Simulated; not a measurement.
All-electron atom: Be3+ in 2s1 (not the ground configuration).

Method: Dirac Kohn-Sham, PW91, spin-unpolarised, spherical densities, finite nucleus; Fermi nuclear charge, rms radius 2.519 fm; computed with a radial shooting solver on a logarithmic mesh with Libxc functionals.

Energy parts (eV):
total: -53.995
kinetic: 53.691
electron-nucleus: -108.135
Hartree: 8.196
exchange-correlation: -7.747

Orbitals (lengths in bohr, moments of r in powers of bohr; r(max) is where P^2 peaks; r(90%) holds 90 % of the orbital's charge):
orbital  occ.  eigenvalue (eV)  <r^4>  r(max)    <r>  r(90%)  small-component weight
2s1/2       1         -48.0044  11.27   1.301  1.498    2.28                5.25e-05

The highest occupied level is 2s1/2 at -48.004 eV. The density falls to 0.001 e/bohr^3 at r = 2.70 bohr.

Run on one thread of a shared host, so times are rough (Arm Neoverse N1): 0.1 s of CPU time, 0.1 s wall, 33 iterations on 2189 mesh points.

Empty levels of this run are not shown, since the potential may be unsettled where no density lies.
